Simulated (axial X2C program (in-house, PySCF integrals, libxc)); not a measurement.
# Which molecule has these constants?

Calculated with an axial X2C code built on PySCF integrals, spin-free (one-electron X2C) or two-component (2c: spin–orbit coupling with atomic mean-field Coulomb and Gaunt terms, which also bring small scalar terms), in Dyall basis sets with cores contracted in-house; open shells are unrestricted.

A two-component PBE0 calculation in a Dyall 3-zeta basis gave Re = 3.105 Å, ωe = 189.4 cm⁻¹, De = 2.61 eV, dipole magnitude 9.94 D, Ω = 3/2.

Problem. Which molecule is it?
A. LiS
B. KS
C. NaS
D. FrS
E. RbS

Solution. D. The others have LiS 2.149 Å and 580.6 cm⁻¹ (Ω = 3/2); NaS 2.488 Å and 331.6 cm⁻¹ (Ω = 3/2); RbS 2.934 Å and 213.2 cm⁻¹ (Ω = 3/2); KS 2.812 Å and 253.4 cm⁻¹ (Ω = 3/2).

Each entry is the lowest single determinant of a limited PBE0 search at one distance. De goes to single-determinant-based atoms at the same level (for ions the charge split of lowest energy) and is withheld (n/a) where an atom does not fit its ground term or J level. Main or longest-lived isotopes. One determinant is a doubtful description, or other states lie close, for FrS, RbS, KS; these need not be ground states, and all values refer to the states named. Some light 2c atoms are not at their ground J level, so De misses part of their lowering (0.04 eV or less). The functionals have no current term, which raises determinants with orbital currents.

Run times: 5 timed runs behind this (inputs of 2 atoms) needed 2.6 to 24 s of wall time each (median 5.2 s), on one thread of Arm Neoverse V1 or Arm Neoverse V2 (where recorded). Some hosts were shared with other jobs, which can slow a run.
